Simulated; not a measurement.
Geometry optimisation of Rh(C5H4Cl)(CO)2 (C7H4ClO2Rh).

```yaml
crystal:
  periodic: [false, false, false]
  atoms:
    - {symbol: Rh, position_ang: [0.051820, -0.011590, -0.880100]}
    - {symbol: C, position_ang: [-1.145200, -0.021640, 1.007420]}
    - {symbol: Cl, position_ang: [-2.852860, -0.065750, 1.285000]}
    - {symbol: C, position_ang: [-0.359320, 1.169310, 1.066100]}
    - {symbol: C, position_ang: [0.988150, 0.761540, 1.022170]}
    - {symbol: C, position_ang: [1.029770, -0.674300, 1.029850]}
    - {symbol: C, position_ang: [-0.292790, -1.161370, 1.092880]}
    - {symbol: H, position_ang: [-0.740770, 2.165680, 1.215850]}
    - {symbol: H, position_ang: [1.844900, 1.404740, 1.157680]}
    - {symbol: H, position_ang: [1.921900, -1.264490, 1.180140]}
    - {symbol: H, position_ang: [-0.613540, -2.175840, 1.263420]}
    - {symbol: C, position_ang: [1.347220, -0.029230, -2.196810]}
    - {symbol: O, position_ang: [2.126060, -0.040540, -3.035340]}
    - {symbol: C, position_ang: [-1.255780, -0.023520, -2.192790]}
    - {symbol: O, position_ang: [-2.049550, -0.032970, -3.015470]}
basis:
  gaussian: {orbitals: def2-SVP}
hamiltonian: {xc: pbe, dispersion: d4}
scf: {lower_state_search: "off"}
output: {orbitals: {seedname: orbitals}}
relax: {f_tol: 0.03, max_steps: 70}
```

```sh
$ dft run in.yaml --threads 4 --pin off --events-out ev --progress --plain --max-ram 9574MiB
```

Shortened log:

```
Functional definition: PBE
mean field -26920.82159596 eV, -989.3219460632 hartree, gradient 3.9e-6 eV, S^2 0.000000; 0 other end points of the search recorded, 0 dependent functions left out
relax step   1: F+E_penalty+E_count = -26921.43153731 eV  Δ(F+E_penalty+E_count) = +0.000e0 eV  max|allowed force component| = 1.494e0 eV/Å  Δτ_max = 0.0000 Å  (25 SCF iters, accepted)
mean field -26920.99545522 eV, -989.3283352731 hartree, gradient 1.4e-6 eV, S^2 0.000000; 0 other end points of the search recorded, 0 dependent functions left out
relax step   2: F+E_penalty+E_count = -26921.60601602 eV  Δ(F+E_penalty+E_count) = -1.745e-1 eV  max|allowed force component| = 5.813e-1 eV/Å  Δτ_max = 0.1177 Å  (23 SCF iters, accepted)
mean field -26921.00952541 eV, -989.3288523432 hartree, gradient 1.8e-6 eV, S^2 0.000000; 0 other end points of the search recorded, 0 dependent functions left out
relax step   3: F+E_penalty+E_count = -26921.61867215 eV  Δ(F+E_penalty+E_count) = -1.266e-2 eV  max|allowed force component| = 2.379e-1 eV/Å  Δτ_max = 0.0344 Å  (24 SCF iters, accepted)
mean field -26921.01134662 eV, -989.3289192713 hartree, gradient 1.8e-6 eV, S^2 0.000000; 0 other end points of the search recorded, 0 dependent functions left out
relax step   4: F+E_penalty+E_count = -26921.62058444 eV  Δ(F+E_penalty+E_count) = -1.912e-3 eV  max|allowed force component| = 1.045e-1 eV/Å  Δτ_max = 0.0107 Å  (25 SCF iters, accepted)
mean field -26921.01204842 eV, -989.3289450620 hartree, gradient 2.0e-6 eV, S^2 0.000000; 0 other end points of the search recorded, 0 dependent functions left out
relax step   5: F+E_penalty+E_count = -26921.62140558 eV  Δ(F+E_penalty+E_count) = -8.211e-4 eV  max|allowed force component| = 3.360e-2 eV/Å  Δτ_max = 0.0153 Å  (25 SCF iters, accepted)
mean field -26921.01227221 eV, -989.3289532863 hartree, gradient 2.0e-6 eV, S^2 0.000000; 0 other end points of the search recorded, 0 dependent functions left out
relax step   6: F+E_penalty+E_count = -26921.62164956 eV  Δ(F+E_penalty+E_count) = -2.440e-4 eV  max|allowed force component| = 3.893e-2 eV/Å  Δτ_max = 0.0106 Å  (25 SCF iters, accepted)
mean field -26921.01227425 eV, -989.3289533613 hartree, gradient 2.1e-6 eV, S^2 0.000000; 0 other end points of the search recorded, 0 dependent functions left out
relax step   7: F+E_penalty+E_count = -26921.62174508 eV  Δ(F+E_penalty+E_count) = -9.552e-5 eV  max|allowed force component| = 1.460e-2 eV/Å  Δτ_max = 0.0094 Å  (25 SCF iters, accepted)
Total energy: -26921.62180477 eV, -989.3513531945 hartree
Atom 0 at     0.045176    -0.010579    -0.856239 Å, force     0.002821    -0.000657     0.014601 eV/Å
Atom 1 at    -1.152048    -0.022810     1.074087 Å, force     0.014541    -0.000288    -0.003091 eV/Å
Atom 2 at    -2.877371    -0.071067     1.194744 Å, force    -0.009081    -0.000225     0.001236 eV/Å
Atom 3 at    -0.361067     1.186539     1.102667 Å, force    -0.005763     0.000734    -0.001254 eV/Å
Atom 4 at     0.996557     0.771665     1.072037 Å, force     0.002454    -0.002856    -0.001753 eV/Å
Atom 5 at     1.039409    -0.682031     1.082385 Å, force     0.002797     0.004405    -0.002506 eV/Å
Atom 6 at    -0.291960    -1.179799     1.129998 Å, force    -0.006747    -0.001285    -0.001596 eV/Å
Atom 7 at    -0.753082     2.208466     1.127862 Å, force     0.000794    -0.000166     0.000455 eV/Å
Atom 8 at     1.870081     1.434722     1.068666 Å, force    -0.000096     0.000140     0.000292 eV/Å
Atom 9 at     1.951348    -1.291261     1.093163 Å, force    -0.000156    -0.000230     0.000324 eV/Å
Atom 10 at    -0.620226    -2.222881     1.181393 Å, force     0.000799     0.000214     0.000514 eV/Å
Atom 11 at     1.354746    -0.031532    -2.166924 Å, force     0.002317    -0.000201    -0.006308 eV/Å
Atom 12 at     2.187679    -0.045167    -2.978567 Å, force    -0.000929    -0.000077     0.003526 eV/Å
Atom 13 at    -1.274379    -0.018983    -2.161333 Å, force    -0.005436     0.000406    -0.007393 eV/Å
Atom 14 at    -2.114855    -0.025251    -2.963940 Å, force     0.001687     0.000084     0.002952 eV/Å
Dipole moment:     0.231516     0.015379     0.527996 e Å
Checks for a lower state left out: stability, starts, cluster_reference, orbital_swaps, neighbouring_geometries, increment
```

Run time 22 s (4 threads of Arm Neoverse V1 on a shared host).

In the def2 sets Rh takes a core potential; there is no spin–orbit coupling.
